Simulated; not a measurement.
`CC1(F)C=C1[SiH3]` → `CC(F)C1=C[SiH2]1`  (isomerisation)

Isolated molecules relaxed with PBE0-D4/def2-TZVP; ΔE leaves out vibrations. CCSD(T)/CBS adds triple-zeta CCSD(T) − MP2 to the extrapolated MP2 energy (def2 sets, frozen cores). Functionals use def2-TZVPP. B3LYP here is the variant with VWN-RPA as its local correlation; programs differ in this. Each species was taken in one conformer, which may not be the lowest.

Problem. Is it downhill or uphill in electronic energy at CCSD(T)/CBS, and by how much? (Best estimate.)

Solution. The calculation gave: Downhill: ΔE = -32.3 kJ/mol.

Problem. What do these levels give: PBE-D4, PBE, PBE0, B3LYP, MP2/def2-TZVPP, CCSD/CBS(def2)? (Best estimate.)

Solution. Computed: PBE-D4 -27.8, PBE -27.3, PBE0 -29.6, B3LYP -26.8, MP2/def2-TZVPP -29.8, CCSD/CBS(def2) -31.8 kJ/mol.

Largest T1 diagnostic among the species: 0.012.

Wall-clock times of runs on species here: CCSD(T)/def2-TZVPP single point (2 runs), 7.9 to 8.1 min each. They ran on 4 threads of Intel Xeon Platinum 8488C or Intel Xeon at 2.6 GHz. Shared hosts; development build.
